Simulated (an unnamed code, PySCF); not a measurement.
Al2(mu-F)2(H)4 (Al2F2H4), SMILES [F][AlH2].[F][AlH2] (of the two monomers; the molecule is their bridged dimer), neutral, multiplicity 1.

Geometry optimised at ωB97X-D3(BJ)/def2-SVP. The isomer is the one that the SMILES or the coordinates give; other isomers of the formula were not compared.

Vertical ionisation energy (IE) and electron affinity (EA) in eV. Rows of orbital energies are one-electron estimates. Where ΔSCF, EOM or ADC give a negative EA the extra electron is unbound and the value depends on the basis.

| level | IE | EA |
|---|---|---|
| −ε(HOMO), −ε(LUMO), HF/def2-TZVP (PySCF) | 11.94 | -1.97 |
| −ε(HOMO), −ε(LUMO), PBE/def2-TZVP (PySCF) | 7.31 | 1.54 |
| ΔSCF, PBE0/def2-SVPD (unnamed code), final states of multiplicity 2 and 2 | 10.61 | -0.64 |
| ΔSCF, PBE/def2-SVPD (unnamed code), final states of multiplicity 2 and 2 | 10.04 | -0.42 |

**Question.** What vertical singlet–triplet gap does ΔSCF give with PBE0/def2-SVPD (unnamed code) and with PBE/def2-SVPD (unnamed code)? (Estimate from the structure and the level; the computed values follow.)

**Answer.** 6.29 and 5.63 eV (triplet above singlet where positive).
